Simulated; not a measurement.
Consider the substitution at a C–Ga bond: `C[CH](C)[Ga]([SH])[SH]` + `[NH2][Hf]([Cl])([Cl])[Cl]` → `CC(C)[NH][Hf]([Cl])([Cl])[Cl]` + `[SH][GaH][SH]`.

Computed with an electronic-structure code on PBE0-D4/def2-TZVP structures; ΔE is electronic, products minus reactants. CCSD(T)/CBS adds triple-zeta CCSD(T) − MP2 to the extrapolated MP2 energy (def2 sets, frozen cores). DFT in def2-TZVPP. def2 core potentials past Kr. For Ga, Hf outer-core shells are correlated without core-valence functions, which leaves a few kJ/mol of doubt a bond. Scalar relativity is left out up to krypton. Each species was taken in one conformer, which may not be the lowest.

```json
{"species": "`C[CH](C)[Ga]([SH])[SH]`", "PBE0 energy (Eh)": "-2840.45188"}
{"species": "`[NH2][Hf]([Cl])([Cl])[Cl]`", "PBE0 energy (Eh)": "-1484.41234"}
{"species": "`CC(C)[NH][Hf]([Cl])([Cl])[Cl]`", "PBE0 energy (Eh)": "-1602.24256"}
{"species": "`[SH][GaH][SH]`", "PBE0 energy (Eh)": "-2722.60826"}
```

Work out ΔE.

ΔE = (-1602.24256) + (-2722.60826) − (-2840.45188) − (-1484.41234) = 0.01340 Eh = +0.36 eV. CCSD(T)/CBS gives +0.39 eV.

Largest T1 diagnostic among the species: 0.014.

From BLYP to BHLYP (50 % exact exchange), in def2-TZVPP and without D4, ΔE moves by −0.07 eV. At CCSD(T), def2-SVP lies −0.31 eV from the extrapolated value and def2-TZVPP −0.08 eV.

Wall times of runs on species here: PBE0-D4/def2-TZVP vibrational analysis (4 runs), 2 to 3.8 min each. They ran on 2 to 5 threads of AMD EPYC 7R13 or Arm Neoverse V1 (where recorded), plus one NVIDIA H100 GPU for 2 of the runs. Some shared hosts and GPUs; development build.
